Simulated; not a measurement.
Values are calculated unless marked as measured or tabulated.
Q: The mean radii <r> (bohr) of the occupied orbitals of an atom or ion are listed with their occupations. Level of theory: Dirac Kohn-Sham, LB94 model potential, spin-unpolarised, spherical densities, finite nucleus; Fermi nuclear charge, rms radius of each element as measured or else 0.836 A^(1/3) + 0.57 fm (a radial shooting solver on a logarithmic mesh with Libxc functionals).

| orbital | occ. | <r> |
|---|---|---|
| 1s1/2 | 2 | 0.01180 |
| 2s1/2 | 2 | 0.04829 |
| 2p1/2 | 2 | 0.03845 |
| 2p3/2 | 4 | 0.04976 |
| 3s1/2 | 2 | 0.1217 |
| 3p1/2 | 2 | 0.1128 |
| 3p3/2 | 4 | 0.1307 |
| 3d3/2 | 2 | 0.1108 |

Name the element and its charge. Open shells, if any, fill j = l - 1/2 first.

A: Z = 101, mendelevium, charge +81: Md81+ in [Ar] 3d2. The 1s radius gives Z: for a bare nucleus <r> = (2 gamma + 1)/(2Z) with gamma = sqrt(1 - (Z/c)^2), 0.01164 bohr for Z = 101, and screening makes it slightly larger (0.01180 here). The occupations add up to 20, and the charge is Z minus that.

Time and hardware: the calculation behind this took 0.07 s on one thread (processor not recorded).
